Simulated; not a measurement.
Problem. The table gives one normalised radial function P(r) = r R(r) (large component) of Bk66+ in [Ar] 3d10 4s2 4p1 (r in bohr). Method: Dirac Kohn-Sham, relativistic LDA (MacDonald-Vosko exchange, VWN5 correlation), spin-unpolarised, spherical densities, finite nucleus; open shells fill j = l - 1/2 first; Fermi nuclear charge, rms radius 5.82 fm (estimated from 0.836 A^(1/3) + 0.57 fm); computed with a radial shooting solver on a logarithmic mesh with Libxc functionals.

| r | P |
|---|---|
| 0.0008291 | 0.0064 |
| 0.001054 | 0.0099 |
| 0.001329 | 0.0151 |
| 0.00169 | 0.0232 |
| 0.002148 | 0.0356 |
| 0.002709 | 0.0534 |
| 0.003444 | 0.0806 |
| 0.004343 | 0.1190 |
| 0.005521 | 0.1756 |
| 0.006963 | 0.2519 |
| 0.008852 | 0.3581 |
| 0.01125 | 0.4949 |
| 0.01419 | 0.6529 |
| 0.01804 | 0.8275 |
| 0.02275 | 0.9735 |
| 0.02892 | 1.0405 |
| 0.03677 | 0.9383 |
| 0.04637 | 0.6021 |
| 0.05895 | -0.0102 |
| 0.07434 | -0.7427 |
| 0.0945 | -1.3365 |
| 0.1201 | -1.3386 |
| 0.1515 | -0.5364 |
| 0.1926 | 0.8602 |
| 0.2429 | 1.9903 |
| 0.3088 | 2.1818 |
| 0.3894 | 1.4779 |
| 0.495 | 0.6023 |
| 0.6293 | 0.1378 |
| 0.7936 | 0.0170 |

Which n and l does it have? It may be an empty orbital.

Solution. n = 4, l = 1: the number of nodes gives n - l - 1 = 2, the rise at small r points to l (this Dirac orbital starts outside the nucleus as r^gamma with gamma = sqrt((l + 1)^2 - (Z/c)^2) = 1.87; the j = 3/2 orbital of l + 1 starts with the same power, but with a smaller coefficient, and then steepens), and the extent must fit the shell. The curve is that of 4p3/2; the two j differ most near the nucleus, where j = l - 1/2 has the larger amplitude, and in heavy atoms j = l - 1/2 is also the more compact. 4p3/2 (empty): eigenvalue -4569.0 eV, 2 radial nodes at r = 0.0587, 0.167 bohr, <r> = 0.284 bohr, 90 % of the charge inside 0.405 bohr.

The run behind this needed 0.07 s of wall time on one thread (processor not recorded).
